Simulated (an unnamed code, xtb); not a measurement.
## Relative energy of two isomers of C3HClO2S

Structure a is `O=C(O)C(Cl)=C=S`, a singlet and structure b is `O=c1occ(Cl)s1`, a singlet. Both are isolated molecules in the gas phase, relaxed with B3LYP-D3(BJ)/def2-SVP, each in the lowest conformer that the search found.

Quicker runs give these differences E(b) − E(a): GFN2-xTB −27.4 kcal/mol; HF/STO-3G −46.7 kcal/mol (at GFN2-xTB geometries); r2SCAN-D4/def2-SVP −10.0 kcal/mol (at GFN2-xTB geometries).

**Question.** Estimate E(b) − E(a) at the level CCSD(T)/def2-SVP + ΔMP2/def2-TZVPP.

**Answer.** Calculated at CCSD(T)/def2-SVP + ΔMP2/def2-TZVPP: E(b) − E(a) = −10.2 kcal/mol, so structure b lies lower.

How the difference moves with the method:

```json
{"level": "GFN2-xTB", "geometry": "GFN2-xTB", "E(b) − E(a) (kcal/mol)": "−27.4", "departure from the last row (kcal/mol)": "−17.2", "job, with rough time for the two": "optimisation"}
{"level": "HF/STO-3G", "geometry": "GFN2-xTB", "E(b) − E(a) (kcal/mol)": "−46.7", "departure from the last row (kcal/mol)": "−36.5", "job, with rough time for the two": "single point, 0.48 s"}
{"level": "r2SCAN-D4/def2-SVP", "geometry": "GFN2-xTB", "E(b) − E(a) (kcal/mol)": "−10.0", "departure from the last row (kcal/mol)": "+0.2", "job, with rough time for the two": "single point, 4.7 s"}
{"level": "B3LYP-D3(BJ)/def2-SVP", "geometry": "B3LYP-D3(BJ)/def2-SVP", "E(b) − E(a) (kcal/mol)": "−9.4", "departure from the last row (kcal/mol)": "+0.8", "job, with rough time for the two": "optimisation, 37 s"}
{"level": "HF/def2-SVP", "geometry": "B3LYP-D3(BJ)/def2-SVP", "E(b) − E(a) (kcal/mol)": "−6.0", "departure from the last row (kcal/mol)": "+4.2", "job, with rough time for the two": "part of the CCSD(T) run"}
{"level": "MP2/def2-SVP", "geometry": "B3LYP-D3(BJ)/def2-SVP", "E(b) − E(a) (kcal/mol)": "−5.9", "departure from the last row (kcal/mol)": "+4.3", "job, with rough time for the two": "part of the CCSD(T) run"}
{"level": "CCSD(T)/def2-SVP", "geometry": "B3LYP-D3(BJ)/def2-SVP", "E(b) − E(a) (kcal/mol)": "−7.0", "departure from the last row (kcal/mol)": "+3.3", "job, with rough time for the two": "single point"}
{"level": "CCSD(T)/def2-SVP + ΔMP2/def2-TZVPP", "geometry": "B3LYP-D3(BJ)/def2-SVP", "E(b) − E(a) (kcal/mol)": "−10.2", "departure from the last row (kcal/mol)": "", "job, with rough time for the two": "single point, 51 s"}
```

As drawn, b has 1 C–O, 2 C–S, 1 C–H in place of 1 C–C, 1 C=S, 1 O–H. Structure a has no ring, b a 5-membered ring.

None of the levels shown reverses the order. The largest departure from CCSD(T)/def2-SVP + ΔMP2/def2-TZVPP is that of HF/STO-3G, 36.5 kcal/mol. The last row adds to CCSD(T) the change of the MP2 difference between the two basis sets, here −3.3 kcal/mol, a large step that makes the value less sure.

With thermal terms from frequencies at re-optimised GFN2-xTB minima (ideal gas, soft modes damped towards free rotors, one conformer each, 298.15 K, 1 atm): the zero-point term adds +0.8 kcal/mol; ΔH is −10.2 and ΔG −8.0 kcal/mol.

The correlated steps freeze 15 core orbitals. Run with the unnamed code, xtb 6.7.1; the last row on 2 threads of Arm Neoverse V1 on a shared host.
